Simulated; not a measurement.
A set of 12 reactions (ligand exchange), with CCSD(T)/CBS values in kJ/mol:

```
                                                                           reaction      ΔE
                `C[Si](C)(C)C[Si](C)(F)F` + `NN` → `C[Si](C)(C)NN` + `C[Si](C)(F)F`   -39.0
                  `[OH][Sn]([OH])([OH])[F]` + HCl → `[OH][Sn]([OH])([F])[Cl]` + H₂O   -61.0
                          `O[SiH](O)S[SiH](O)F` + H–F → `O[SiH](O)F` + `O[SiH](F)S`   -80.5
`[AlH2][C]1=C[SiH2]C1` + `C=C(F)[SiH2]O` → `C=C(F)[SiH2][O][AlH2]` + `C1=C[SiH2]C1`  -180.6
                                       `[NH2][Ge][F]` + H₂S → `[NH2][Ge][SH]` + H–F    16.1
                                             `CC[SiH2]Br` + H₂S → `CC[SiH2]S` + HBr    40.8
                                              `CBB(C)F` + `C=N` → `C=NB(C)F` + `BC`  -105.0
                      `O[SiH2]C[SiH2]O` + `CC(O)=S` → `CC(=S)O[SiH2]O` + `C[SiH2]O`   -53.1
      `[SiH3][CH2][GaH][SH]` + `N[SiH](O)S` → `N[SiH](O)S[SiH3]` + `[CH3][GaH][SH]`   -54.3
               `B[SiH2][GeH3]` + `[OH][AlH][OH]` → `B[O][AlH][OH]` + `[SiH3][GeH3]`  -155.3
                                `[SiH3]SC[SiH2]Cl` + H₂S → `S[SiH2]Cl` + `CS[SiH3]`   -61.9
                         `[SiH3][SiH2][InH2]` + H₂S → `[SH][InH2]` + `[SiH3][SiH3]`   -65.0
```

Calculated with an electronic-structure code (gas phase, PBE0-D4/def2-TZVP geometries, no zero-point term in ΔE). CCSD(T)/CBS is the MP2 limit (def2-TZVPP, def2-QZVPP) plus CCSD(T) − MP2 in def2-TZVPP, frozen cores. This one scheme is used for every species. Functionals use def2-TZVPP. B3LYP here is the variant with VWN-RPA as its local correlation; programs differ in this. Elements past krypton have def2 core potentials. For Br, Ga, Ge, In, Sn outer-core shells are correlated without core-valence functions, which leaves a few kJ/mol of doubt a bond. Scalar relativity is left out up to krypton. Each species was taken in one conformer, which may not be the lowest. Close contacts that the SMILES don't draw, and that count in the energies: Al···F 2.08 Å in `C=C(F)[SiH2][O][AlH2]`.

**Question.** Give the mean, mean absolute and largest difference (level minus CCSD(T)/CBS, kJ/mol) for: r2SCAN-D4, PBE0-D4, B3LYP-D4, ωB97M-V, B2PLYP, B3LYP, MP2/def2-TZVPP, SCS-MP2/def2-TZVPP, CCSD(T)/def2-TZVPP, HF/def2-QZVPP, MP2/def2-QZVPP, SCS-MP2/def2-QZVPP, HF/CBS(def2), MP2/CBS(def2). (Best estimate.)

**Answer.** The calculation gave: 
```tsv
level	mean	mean absolute	largest
r2SCAN-D4	-1.3	3.2	-8.0
PBE0-D4	2.3	5.7	12.6
B3LYP-D4	-1.0	3.4	-8.6
ωB97M-V	-0.2	2.9	12.0
B2PLYP	-3.1	6.0	-13.4
B3LYP	-3.8	7.9	-20.2
MP2/def2-TZVPP	-1.3	2.3	-7.8
SCS-MP2/def2-TZVPP	-2.1	4.2	-9.2
CCSD(T)/def2-TZVPP	0.5	2.0	5.1
HF/def2-QZVPP	-9.6	14.6	-42.0
MP2/def2-QZVPP	-1.8	2.6	-7.9
SCS-MP2/def2-QZVPP	-2.7	4.1	-8.3
HF/CBS(def2)	-9.6	14.8	-42.3
MP2/CBS(def2)	-1.8	3.3	-7.9
```

The largest T1 diagnostic in the set is 0.017, for `CC(O)=S` (customary mark 0.02).

CCSD(T)/CBS is a level of theory with its own doubt, and the functionals carry their triple-zeta basis error, so these figures describe this set and don't rank the functionals.

Wall times of runs on species here (2 to 23 atoms): PBE0-D4/def2-TZVPP single point (44 runs), 0.15 to 12 s each on 2 to 8 threads, plus one NVIDIA H100 GPU for 4 of the runs; r2SCAN-D4/def2-TZVPP single point (44 runs), 0.45 to 7.5 s each on 2 to 8 threads, plus one NVIDIA H100 GPU for 4 of the runs; CCSD(T)/def2-QZVPP single point (12 runs), 0.75 s to 3.7 min each on 2 to 4 threads, plus one NVIDIA H100 GPU for 4 of the runs; wB97M-V/def2-TZVPP single point (44 runs), 0.55 to 19 s each on 2 to 8 threads, plus one NVIDIA H100 GPU for 4 of the runs; PBE0-D4/def2-TZVP relaxation (44 runs), 0.6 s to 1.9 min each on 2 to 8 threads, plus one NVIDIA H100 GPU for 4 of the runs; PBE0-D4/def2-TZVP vibrational analysis (33 runs), 0.8 s to 3 min each on 2 to 4 threads. They ran on various AMD EPYC, Arm Neoverse and Intel Xeon processors (where recorded). Some hosts and some GPUs were shared, and the program was a development build.
